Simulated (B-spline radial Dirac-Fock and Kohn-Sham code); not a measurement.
# How the binding energies of Md²⁹⁺ add up

System: Md²⁹⁺, configuration [Xe] 4f14 5d4; nuclear rms radius 5.8921 fm (A = 258).

The computed values come from a radial finite-basis atomic code: Dirac-Fock energy differences between relaxed states, corrected for Breit and QED terms. Correlation energy is missing from these numbers. Energies are counted from the vacuum level.

All terms are in eV, carry their sign (relaxation lowers the binding energy) and add up to the binding energy; ⟨r⟩ is the mean radius of the orbital in the initial state.

```
subshell  −ε (Koopmans)  relaxation    Gaunt  retardation  self-energy  vacuum polarisation  binding energy  ⟨r⟩ (bohr)
      1s       147504.0      -99.75  -742.02        72.50      -505.12               146.17        146375.8       0.012
      2s        29456.4      -53.88   -95.64         7.79       -88.48                25.16         29251.3       0.049
   2p1/2        28506.5      -60.48  -159.20        13.75       -12.40                 4.20         28292.4       0.039
   2p3/2        22342.1      -52.24   -95.30        23.95        -8.26                -0.70         22209.6       0.050
      3s         8350.6      -25.70   -20.17         1.76       -20.82                 6.00          8291.7       0.127
   3p1/2         7915.6      -27.51   -32.88         2.28        -3.49                 1.12          7855.1       0.119
   3p3/2         6445.6      -23.22   -19.25         5.08        -2.30                -0.22          6405.7       0.139
   3d3/2         5776.4      -27.12   -14.71         1.52         1.19                -0.25          5737.1       0.120
   3d5/2         5498.0      -25.77   -10.53         1.66         0.51                -0.23          5463.7       0.125
      4s         2866.6       -7.70    -5.28         0.49        -5.80                 1.68          2850.0       0.273
   4p1/2         2662.9       -7.97    -8.50         0.58        -0.87                 0.30          2646.4       0.270
   4p3/2         2253.0       -6.13    -4.62         1.34        -0.56                -0.08          2242.9       0.307
   4d3/2         1933.2       -6.65    -3.00         0.29         0.37                -0.08          1924.1       0.300
   4d5/2         1860.0       -6.14    -1.94         0.33         0.19                -0.08          1852.3       0.311
   4f5/2         1441.7       -7.21    -0.55        -0.04         0.35                -0.06          1434.2       0.291
   4f7/2         1421.2       -6.93    -0.06        -0.03         0.28                -0.06          1414.4       0.296
      5s         1237.7       -1.15    -1.63         0.16        -1.75                 0.51          1233.8       0.535
   5p1/2         1144.2       -1.17    -2.48         0.17        -0.25                 0.09          1140.6       0.545
   5p3/2         1021.2       -0.85    -1.37         0.42        -0.16                -0.03          1019.3       0.604
      5d          873.7       -0.73    -0.63         0.10         0.09                -0.02               ?       0.645
```

Q: Which binding energy belongs in the row of 5d?

A: 872.5 eV, the sum of the terms in that row (to rounding).

For the deepest level, K (1s), the Breit terms make up -0.457 % of the binding energy, QED -0.245 % and orbital relaxation -0.068 %.

Going to the tabulated ground configuration of the next ion removes an electron from O4,5 (5d), computed at 872.5 eV. NIST lists 885 ± 4 eV as the ionisation energy of this species (theoretical), +12.53 eV from the computed value. Where a p, d or f shell is open in either ion the computed value averages over both j values and all terms, while the table refers to the lowest levels; that difference holds spin-orbit splitting (largest in heavy or highly charged ions), term energies where several electrons share open shells, and correlation, and it can reach 10 % or more.
